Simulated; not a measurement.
## Molecular dynamics of Si$_{36}$H$_{9}$F$_{8}$

Input:

```yaml
accuracy: low
crystal:
  lattice:
    - [11.518769, 0.0, 0.0]
    - [5.759385, 9.975547, 0.0]
    - [0.0, 0.0, 19.128765]
  atoms:
    - { symbol: H, position: [0.1111111, 0.11111109, 0.0522773] }
    - { symbol: H, position: [0.44444445, 0.11111112, 0.0522773] }
    - { symbol: H, position: [0.77777783, 0.11111107, 0.0522773] }
    - { symbol: H, position: [0.11111114, 0.44444441, 0.0522773] }
    - { symbol: H, position: [0.44444445, 0.4444444, 0.0522773] }
    - { symbol: H, position: [0.77777783, 0.44444436, 0.0522773] }
    - { symbol: H, position: [0.11111111, 0.77777777, 0.0522773] }
    - { symbol: H, position: [0.44444442, 0.77777776, 0.0522773] }
    - { symbol: H, position: [0.77777783, 0.77777775, 0.0522773] }
    - { symbol: Si, position: [0.1111111, 0.11111109, 0.1306932] }
    - { symbol: Si, position: [0.44444445, 0.11111112, 0.1306932] }
    - { symbol: Si, position: [0.77777783, 0.11111107, 0.1306932] }
    - { symbol: Si, position: [0.11111114, 0.44444441, 0.1306932] }
    - { symbol: Si, position: [0.44444445, 0.4444444, 0.1306932] }
    - { symbol: Si, position: [0.77777783, 0.44444436, 0.1306932] }
    - { symbol: Si, position: [0.11111111, 0.77777777, 0.1306932] }
    - { symbol: Si, position: [0.44444442, 0.77777776, 0.1306932] }
    - { symbol: Si, position: [0.77777783, 0.77777775, 0.1306932] }
    - { symbol: Si, position: [-0.11111682, 0.22223363, 0.17031311] }
    - { symbol: Si, position: [0.22224127, 0.22224125, 0.17007812] }
    - { symbol: Si, position: [0.55551749, 0.22224124, 0.17007812] }
    - { symbol: Si, position: [-0.11131535, 0.55565766, 0.17001566] }
    - { symbol: Si, position: [0.22224128, 0.55551745, 0.17007812] }
    - { symbol: Si, position: [0.5556577, 0.55565764, 0.17001566] }
    - { symbol: Si, position: [-0.11111682, 0.88888315, 0.17031311] }
    - { symbol: Si, position: [0.22223365, 0.88888314, 0.17031311] }
    - { symbol: Si, position: [0.5556577, 0.8886846, 0.17001566] }
    - { symbol: Si, position: [-0.11101922, 0.22203843, 0.29368191] }
    - { symbol: Si, position: [0.22225875, 0.22225872, 0.29330132] }
    - { symbol: Si, position: [0.55548254, 0.22225871, 0.29330132] }
    - { symbol: Si, position: [-0.11100506, 0.55550251, 0.29322251] }
    - { symbol: Si, position: [0.22225875, 0.5554825, 0.29330132] }
    - { symbol: Si, position: [0.55550255, 0.55550249, 0.29322251] }
    - { symbol: Si, position: [-0.11101921, 0.88898076, 0.29368191] }
    - { symbol: Si, position: [0.22203845, 0.88898075, 0.29368191] }
    - { symbol: Si, position: [0.55550255, 0.8889949, 0.29322251] }
    - { symbol: Si, position: [0.0, 0.0, 0.32723592] }
    - { symbol: Si, position: [0.33321571, 0.00025098, 0.33285578] }
    - { symbol: Si, position: [0.66653334, 0.00025097, 0.33285578] }
    - { symbol: Si, position: [0.00025099, 0.33321569, 0.33285578] }
    - { symbol: Si, position: [0.33333335, 0.33333331, 0.33265952] }
    - { symbol: Si, position: [0.66653334, 0.33321567, 0.33285578] }
    - { symbol: Si, position: [0.00025099, 0.66653329, 0.33285578] }
    - { symbol: Si, position: [0.33321572, 0.66653328, 0.33285578] }
    - { symbol: Si, position: [0.6666667, 0.66666662, 0.33261977] }
    - { symbol: F, position: [0.33353715, 0.00040938, 0.41793799] }
    - { symbol: F, position: [0.6660535, 0.00040937, 0.41793799] }
    - { symbol: F, position: [0.00040939, 0.33353712, 0.41793799] }
    - { symbol: F, position: [0.33333335, 0.33333331, 0.41772065] }
    - { symbol: F, position: [0.6660535, 0.33353711, 0.41793799] }
    - { symbol: F, position: [0.00040939, 0.66605345, 0.41793799] }
    - { symbol: F, position: [0.33353715, 0.66605344, 0.41793799] }
    - { symbol: F, position: [0.6666667, 0.66666662, 0.41764296] }
basis:
  ecutwfc: 420.0
kpoints:
  mp_grid: { grid: [1, 1, 1] }
hamiltonian:
  xc: pbe
  pseudopotentials: { kind: paw, paw: { folder: soft_1 } }
scf:
  occupations: { method: fermi_dirac, width: 0.02 }
  lower_state_search: "off"
md:
  timestep: 0.5
  n_steps: 150
  ensemble: nvt_nose_hoover
  temperature: 500.0
  initial_velocities: maxwell_boltzmann
  seed: 475428
  nose_hoover: { tau: 100.0, chain_length: 5 }
  constraints:
    - { sites: [0, 1, 2, 3, 4, 5, 6, 7, 8, 9, 10, 11, 12, 13, 14, 15, 16, 17] }
```

Launched with:

```bash
$ dft run input.yaml --threads 4 --pin off --max-ram 10240MiB --backend cpu --events-out ev --progress --plain --runs-dir out
```

It starts from a relaxed structure.

Output, in part (step lines):

```
md step     0: t =     0.00 fs  T =   500.0 K  F+E_penalty+E_count = -29496.60301845 eV  E_kin = 2.262050 eV  conserved = -29494.34096847 eV  (32 SCF iters)
md step     1: t =     0.50 fs  T =   499.1 K  F+E_penalty+E_count = -29496.59910362 eV  E_kin = 2.258141 eV  conserved = -29494.34096308 eV  (17 SCF iters)
md step     2: t =     1.00 fs  T =   496.6 K  F+E_penalty+E_count = -29496.58774065 eV  E_kin = 2.246789 eV  conserved = -29494.34095206 eV  (17 SCF iters)
md step     3: t =     1.50 fs  T =   492.5 K  F+E_penalty+E_count = -29496.56910197 eV  E_kin = 2.228168 eV  conserved = -29494.34093555 eV  (17 SCF iters)
md step     4: t =     2.00 fs  T =   486.8 K  F+E_penalty+E_count = -29496.54344920 eV  E_kin = 2.202539 eV  conserved = -29494.34091387 eV  (17 SCF iters)
md step     5: t =     2.50 fs  T =   479.7 K  F+E_penalty+E_count = -29496.51112728 eV  E_kin = 2.170250 eV  conserved = -29494.34088738 eV  (5 SCF iters)
md step     6: t =     3.00 fs  T =   471.2 K  F+E_penalty+E_count = -29496.47255764 eV  E_kin = 2.131721 eV  conserved = -29494.34085655 eV  (3 SCF iters)
md step     7: t =     3.50 fs  T =   461.4 K  F+E_penalty+E_count = -29496.42823070 eV  E_kin = 2.087444 eV  conserved = -29494.34082191 eV  (3 SCF iters)
[... lines left out ...]
```

The steps, from the saved trajectory:

| time (fs) | T (K) | potential energy less start (eV) | conserved less start (meV/atom) |
| --- | --- | --- | --- |
| 0.0 | 500 | 0.000 | 0.00 |
| 2.5 | 480 | 0.092 | 0.00 |
| 5.0 | 426 | 0.337 | 0.01 |
| 7.5 | 354 | 0.662 | 0.01 |
| 10.0 | 283 | 0.986 | 0.01 |
| 12.5 | 227 | 1.240 | 0.01 |
| 15.0 | 193 | 1.396 | 0.01 |
| 17.5 | 181 | 1.453 | 0.01 |
| 20.0 | 186 | 1.430 | 0.01 |
| 22.5 | 203 | 1.359 | 0.01 |
| 25.0 | 223 | 1.273 | 0.01 |
| 27.5 | 241 | 1.195 | 0.01 |
| 30.0 | 257 | 1.129 | 0.01 |
| 32.5 | 274 | 1.061 | 0.01 |
| 35.0 | 293 | 0.986 | 0.01 |
| 37.5 | 308 | 0.930 | 0.01 |
| 40.0 | 308 | 0.941 | 0.00 |
| 42.5 | 288 | 1.046 | 0.01 |
| 45.0 | 250 | 1.229 | 0.01 |
| 47.5 | 206 | 1.437 | 0.01 |
| 50.0 | 172 | 1.602 | 0.01 |
| 52.5 | 158 | 1.673 | 0.02 |
| 55.0 | 169 | 1.633 | 0.01 |
| 57.5 | 200 | 1.503 | 0.01 |
| 60.0 | 241 | 1.330 | 0.01 |
| 62.5 | 280 | 1.168 | 0.01 |
| 65.0 | 308 | 1.060 | 0.01 |
| 67.5 | 320 | 1.029 | 0.01 |
| 70.0 | 315 | 1.070 | 0.01 |
| 72.5 | 301 | 1.151 | 0.01 |
| 75.0 | 289 | 1.228 | 0.01 |

The run went to its last step. The conserved energy stayed within 0.016 meV per atom of its start (net change 0.012 meV per atom), so the integration is sound. The mean temperature of the second half is 49 % below the set value. A run of 0.075 ps of so small a system gives no equilibrium averages. Limits of this set-up: coarse k mesh, thin slab, slab without dipole correction, odd electron count without spin, low accuracy level.

Mean squared displacements from the first frame to the last: H 0.00 Å², Si 0.02 Å², F 0.07 Å².

Last frame:

```xyz
53
Lattice="11.5188 0.0000 0.0000 5.7594 9.9755 0.0000 0.0000 0.0000 19.1288" Properties=species:S:1:pos:R:3
H 1.920 1.108 1.000
H 5.759 1.108 1.000
H 9.599 1.108 1.000
H 3.840 4.434 1.000
H 7.679 4.434 1.000
H 11.519 4.434 1.000
H 5.759 7.759 1.000
H 9.599 7.759 1.000
H 13.439 7.759 1.000
Si 1.920 1.108 2.500
Si 5.759 1.108 2.500
Si 9.599 1.108 2.500
Si 3.840 4.434 2.500
Si 7.679 4.434 2.500
Si 11.519 4.434 2.500
Si 5.759 7.759 2.500
Si 9.599 7.759 2.500
Si 13.439 7.759 2.500
Si 0.027 2.179 3.346
Si 3.824 2.187 3.207
Si 7.675 2.219 3.239
Si 1.890 5.543 3.260
Si 5.775 5.562 3.304
Si 9.621 5.562 3.245
Si 3.816 8.810 3.340
Si 7.721 8.874 3.394
Si 11.566 8.895 3.271
Si -0.162 2.106 5.745
Si 3.649 2.085 5.521
Si 7.529 2.121 5.597
Si 1.794 5.481 5.667
Si 5.725 5.559 5.749
Si 9.517 5.479 5.561
Si 3.786 8.756 5.684
Si 7.667 8.681 5.769
Si 11.441 8.779 5.625
Si 0.014 -0.134 6.267
Si 3.810 -0.083 6.420
Si 7.691 0.004 6.399
Si 1.824 3.329 6.444
Si 5.529 3.236 6.380
Si 9.428 3.305 6.452
Si 3.779 6.578 6.461
Si 7.685 6.540 6.498
Si 11.353 6.530 6.244
F 3.925 0.146 8.072
F 7.597 0.113 8.021
F 2.195 3.273 7.953
F 5.540 3.034 7.993
F 9.283 3.410 8.026
F 3.628 6.629 8.076
F 7.743 6.479 8.159
F 11.204 6.683 7.899
```

The run took 11 min on 4 threads of Arm Neoverse V2, on a shared host, peak memory 1.7 GiB.
